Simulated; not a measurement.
## Nudged elastic band run: Al$_{18}$H$_{2}$O

Input file:

```yaml
crystal:
  lattice:
    - [5.727565, 0.0, 0.0]
    - [4.295674, 7.440325, 0.0]
    - [0.0, 0.0, 15.676537]
  atoms:
    - { symbol: Al, position: [0.1666667, 0.1111111, 0.0637896] }
    - { symbol: Al, position: [0.6666667, 0.1111111, 0.0637896] }
    - { symbol: Al, position: [0.1666667, 0.4444444, 0.0637896] }
    - { symbol: Al, position: [0.6666667, 0.4444444, 0.0637896] }
    - { symbol: Al, position: [0.1666667, 0.7777778, 0.0637896] }
    - { symbol: Al, position: [0.6666667, 0.7777778, 0.0637896] }
    - { symbol: Al, position: [-0.16628903, 0.22212304, 0.21169808] }
    - { symbol: Al, position: [0.33287168, 0.22254019, 0.21160557] }
    - { symbol: Al, position: [-0.17106637, 0.55621214, 0.21341303] }
    - { symbol: Al, position: [0.33466207, 0.55543262, 0.21231889] }
    - { symbol: Al, position: [-0.16709934, 0.88817778, 0.21148229] }
    - { symbol: Al, position: [0.33460705, 0.88615015, 0.21245292] }
    - { symbol: Al, position: [0.00098073, -0.0017655, 0.35858603] }
    - { symbol: Al, position: [0.50024769, -0.00102065, 0.35882167] }
    - { symbol: Al, position: [-0.00068266, 0.3320145, 0.35908237] }
    - { symbol: Al, position: [0.5017266, 0.33156098, 0.35921529] }
    - { symbol: Al, position: [-0.00041847, 0.6663578, 0.35825342] }
    - { symbol: Al, position: [0.49508277, 0.66653458, 0.37222055] }
    - { symbol: O, position: [0.52184836, 0.65885342, 0.51542128] }
    - { symbol: H, position: [0.66865394, 0.53620878, 0.52566311] }
    - { symbol: H, position: [0.59967644, 0.73529267, 0.52707609] }
basis:
  ecutwfc: 420.0
kpoints:
  mp_grid: { grid: [5, 4, 1] }
hamiltonian:
  xc: pbe
scf:
  occupations: { method: gaussian, width: 0.15 }
  lower_state_search: "off"
neb:
  images: 5
  f_tol: 0.05
  initial_path: idpp
  max_iterations: 80
  constraints: [{ sites: [0, 1, 2, 3, 4, 5] }]
  final_atoms:
    - { symbol: Al, position: [0.16666666, 0.11111111, 0.0637896] }
    - { symbol: Al, position: [0.66666665, 0.11111111, 0.0637896] }
    - { symbol: Al, position: [0.16666664, 0.44444445, 0.0637896] }
    - { symbol: Al, position: [0.66666663, 0.44444445, 0.0637896] }
    - { symbol: Al, position: [0.16666662, 0.77777779, 0.0637896] }
    - { symbol: Al, position: [0.66666661, 0.77777779, 0.0637896] }
    - { symbol: Al, position: [-0.16732819, 0.22029099, 0.20819514] }
    - { symbol: Al, position: [0.3410331, 0.21537625, 0.20848073] }
    - { symbol: Al, position: [-0.16225143, 0.5531457, 0.2145327] }
    - { symbol: Al, position: [0.33461687, 0.55491967, 0.21302554] }
    - { symbol: Al, position: [-0.15883457, 0.88035543, 0.21487092] }
    - { symbol: Al, position: [0.33880482, 0.8814935, 0.21540487] }
    - { symbol: Al, position: [-0.00589199, 0.00640092, 0.35784195] }
    - { symbol: Al, position: [0.49676934, 0.01056602, 0.35376763] }
    - { symbol: Al, position: [0.00888935, 0.31925582, 0.35253751] }
    - { symbol: Al, position: [0.5000709, 0.33780452, 0.35925828] }
    - { symbol: Al, position: [0.00927819, 0.64998118, 0.36663266] }
    - { symbol: Al, position: [0.51988314, 0.65592667, 0.3669284] }
    - { symbol: O, position: [0.74410935, 0.68365137, 0.45380292] }
    - { symbol: H, position: [1.1730721, 0.77556865, 0.4155623] }
    - { symbol: H, position: [0.80989492, 0.59437217, 0.49976914] }
  order_check: true
```

Command:

```bash
$ dft run input.yaml --threads 2 --pin off --max-ram 5120MiB --backend cpu --events-out ev --progress --plain --runs-dir out
```

Output, in part (warnings, iteration lines):

```
NEB end point (image 0): max|allowed force component| = 1.332e-2 eV/Å (the criterion of neb.relax_end_points is 1.000e-2)
NEB end point (image 6): max|allowed force component| = 1.244e-2 eV/Å (the criterion of neb.relax_end_points is 1.000e-2)
NEB iter   1: max|band force component| = 3.127e0 eV/Å  barrier→ = 2.6430 eV  barrier← = 2.8229 eV  Δτ_max = 0.2000 Å  (57 SCF iters)
NEB iter   2: max|band force component| = 3.202e0 eV/Å  barrier→ = 1.9709 eV  barrier← = 2.1509 eV  Δτ_max = 0.1043 Å  (41 SCF iters)
NEB iter   3: max|band force component| = 2.142e0 eV/Å  barrier→ = 1.4952 eV  barrier← = 1.6752 eV  Δτ_max = 0.1024 Å  (36 SCF iters)
NEB iter   4: max|band force component| = 1.693e0 eV/Å  barrier→ = 0.9896 eV  barrier← = 1.1696 eV  Δτ_max = 0.2000 Å  (35 SCF iters)
NEB iter   5: max|band force component| = 9.430e0 eV/Å  barrier→ = 1.2213 eV  barrier← = 1.4013 eV  Δτ_max = 0.1025 Å  (36 SCF iters)
NEB iter   6: max|band force component| = 7.793e-1 eV/Å  barrier→ = 0.4904 eV  barrier← = 0.6704 eV  Δτ_max = 0.1984 Å  (32 SCF iters)
NEB iter   7: max|band force component| = 8.097e-1 eV/Å  barrier→ = 0.3907 eV  barrier← = 0.5707 eV  CI = image 2  Δτ_max = 0.2000 Å  (35 SCF iters)
NEB iter   8: max|band force component| = 8.758e-1 eV/Å  barrier→ = 0.3918 eV  barrier← = 0.5718 eV  CI = image 2  Δτ_max = 0.2000 Å  (32 SCF iters)
[... lines left out ...]
NEB iter  80: max|band force component| = 4.115e0 eV/Å  barrier→ = 0.4118 eV  barrier← = 0.5918 eV  CI = image 1  Δτ_max = 0.2000 Å  (35 SCF iters)
Error: NEB band did not converge after 80 iterations: max|band force component| = 4.12e0 eV/Å (threshold 5.0e-2); raise `neb.max_iterations` in a new run, which can start from the last band evaluated (`neb.initial_path`, with `crystal.atoms` and `neb.final_atoms` set to its first and last images), …
```

It did not converge within its limit. The band didn't meet its force threshold, so its energies are provisional: the largest band force was still 4.12 eV/Å, and over the last iterations the top moved between 0.41 and 0.64 eV. Neighbouring images lie up to 6.5 Å apart, so the band is torn or far too coarse. Limits of this set-up: coarse k mesh, thin slab, slab without dipole correction, no dispersion correction for a molecule that may bind weakly.

Final band (atoms are numbered from 1 in the order of the input):

```json
{"image": "0", "path coordinate (Å)": "0.00", "energy (eV)": "0.00", "O19–H20 (Å)": "0.98", "Al17–O19 (Å)": "3.71"}
{"image": "1", "path coordinate (Å)": "4.51", "energy (eV)": "0.41", "O19–H20 (Å)": "0.97", "Al17–O19 (Å)": "3.77"}
{"image": "2", "path coordinate (Å)": "9.01", "energy (eV)": "0.04", "O19–H20 (Å)": "3.08", "Al17–O19 (Å)": "3.63"}
{"image": "3", "path coordinate (Å)": "13.52", "energy (eV)": "0.33", "O19–H20 (Å)": "2.63", "Al17–O19 (Å)": "2.45"}
{"image": "4", "path coordinate (Å)": "19.98", "energy (eV)": "0.01", "O19–H20 (Å)": "2.68", "Al17–O19 (Å)": "1.91"}
{"image": "5", "path coordinate (Å)": "26.47", "energy (eV)": "0.03", "O19–H20 (Å)": "2.89", "Al17–O19 (Å)": "1.93"}
{"image": "6", "path coordinate (Å)": "32.96", "energy (eV)": "-0.18", "O19–H20 (Å)": "2.99", "Al17–O19 (Å)": "1.95"}
```

The run took 39 min on 2 threads of AMD EPYC 9R45 96-Core Processor (Zen 5), with other jobs on the host, peak memory 2.1 GiB.
